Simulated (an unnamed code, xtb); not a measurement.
## Relative energy of two isomers of C5H6BCl

Structure a is `CC1=CC=CB1Cl`, a singlet and structure b is `CB1C=CC(Cl)=C1`, a singlet. Both are isolated molecules in the gas phase, relaxed with PBE-D3(BJ)/def2-SVP.

a (Å):

```csv
atom,x (Å),y (Å),z (Å)
C,-2.4300,-1.8713,-0.0042
C,-1.9261,-0.5312,0.4180
C,-0.6733,-0.2056,0.8340
C,-0.5442,1.2592,1.1775
C,-1.7034,1.9479,1.0009
B,-2.7122,0.8563,0.4928
Cl,-4.4036,1.0796,0.0752
H,-3.2916,-2.1911,0.6215
H,-1.6497,-2.6565,0.0541
H,-2.8167,-1.8437,-1.0462
H,0.1783,-0.9019,0.9241
H,0.4118,1.6817,1.5316
H,-1.8283,3.0215,1.1924
```

b (Å):

```xyz
13

C    -0.1688    0.5289    1.9994
C     1.7022    0.2269   -0.0984
C     1.6013   -0.2694   -1.3514
C     0.1805   -0.7234   -1.6174
C    -0.6637   -0.5405   -0.5696
B     0.2340    0.1138    0.5499
Cl   -0.1947   -1.3973   -3.1667
H     0.2599   -0.2481    2.6786
H    -1.2571    0.5738    2.1963
H     0.3127    1.4772    2.3194
H     2.6388    0.6193    0.3248
H     2.3811   -0.3645   -2.1237
H    -1.7273   -0.8100   -0.5868
```

Problem. Estimate E(b) − E(a) at the level CCSD(T)/def2-SVP + ΔMP2/def2-TZVPP.

Solution. Calculated at CCSD(T)/def2-SVP + ΔMP2/def2-TZVPP: E(b) − E(a) = +106.1 kJ/mol, so structure a lies lower.

The same difference at several levels:

| level | geometry | E(b) − E(a) (kJ/mol) | departure from the last row (kJ/mol) | job, with rough time for the two |
| --- | --- | --- | --- | --- |
| GFN2-xTB | GFN2-xTB | +97.0 | −9.1 | optimisation |
| HF/STO-3G | GFN2-xTB | +101.5 | −4.6 | single point, 0.46 s |
| r2SCAN-D4/def2-SVP | GFN2-xTB | +105.0 | −1.1 | single point, 3.4 s |
| PBE-D3(BJ)/def2-SVP | PBE-D3(BJ)/def2-SVP | +109.2 | +3.2 | optimisation, 30 s |
| HF/def2-SVP | PBE-D3(BJ)/def2-SVP | +127.0 | +20.9 | part of the CCSD(T) run |
| MP2/def2-SVP | PBE-D3(BJ)/def2-SVP | +122.4 | +16.3 | part of the CCSD(T) run |
| CCSD(T)/def2-SVP | PBE-D3(BJ)/def2-SVP | +123.0 | +16.9 | single point |
| CCSD(T)/def2-SVP + ΔMP2/def2-TZVPP | PBE-D3(BJ)/def2-SVP | +106.1 |  | single point, 50 s |

As drawn, b has 1 C–B, 1 C–Cl in place of 1 C–C, 1 B–Cl.

The levels shown agree on the order. The largest departure from CCSD(T)/def2-SVP + ΔMP2/def2-TZVPP is that of HF/def2-SVP, 20.9 kJ/mol. The last row adds to CCSD(T) the change of the MP2 difference between the two basis sets, here −16.9 kJ/mol, a large step that makes the value less sure.

With thermal terms from frequencies at re-optimised GFN2-xTB minima (ideal gas, soft modes damped towards free rotors, one conformer each, 298.15 K, 1 atm): on the last row, ΔE + ΔZPE = +101.9, ΔH = +102.9, ΔG = +100.5 kJ/mol.

The correlated steps freeze 11 core orbitals. Programs: unnamed code, xtb 6.7.1; the last row on 2 threads of Intel(R) Xeon(R) 6975P-C (Granite Rapids) on a shared host.
